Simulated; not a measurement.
Values are calculated unless marked as measured or tabulated.
Question: Numerical settings for the californium ion Cf3+, [Rn] 5f9. Level of theory: scalar-relativistic Kohn-Sham, LDA (Slater exchange, Perdew-Wang correlation), spin-polarised, spherical densities, finite nucleus; open shells are filled with parallel spins first (spin-orbit coupling, left out, can overturn this in heavy ions); Fermi nuclear charge, rms radius 5.84 fm (estimated from 0.836 A^(1/3) + 0.57 fm) (a radial shooting solver on a logarithmic mesh with Libxc functionals). The defaults (mesh step 0.008 in ln r, mesh end at 40 bohr or more with all orbitals vanishing there, Anderson mixing 0.5 over 9 steps, residual threshold near 1e-9 with the energy settled to 1e-9 hartree or 1e-11 of itself, here a cap of 81 iterations) give E = -32895.554 hartree and 5f at -31.525 eV in 15 iterations. Run on one thread of a shared host, so times are rough (Arm Neoverse N1): 0.43 s of CPU time, 0.43 s wall, 15 iterations on 2259 mesh points. One setting is changed at a time: mesh step in ln r 0.08; mesh step in ln r 0.03; mesh step in ln r 0.012; mesh end (bohr) 3; mesh end (bohr) 5; residual threshold 0.001; residual threshold 1e-16; mixing 2.5; linear mixing, mixing 0.05; linear mixing, mixing 0.2; mixing history 3; iteration cap 2. Which runs fail to converge, and which converge to a wrong energy?

Answer: Not converged within the cap: mesh step in ln r 0.08; residual threshold 1e-16; linear mixing, mixing 0.05; linear mixing, mixing 0.2; iteration cap 2. Settings that end as converged yet miss the energy by more than 1 mhartree: mesh end (bohr) 3 (+0.576 hartree); mesh end (bohr) 5 (+0.00186 hartree).
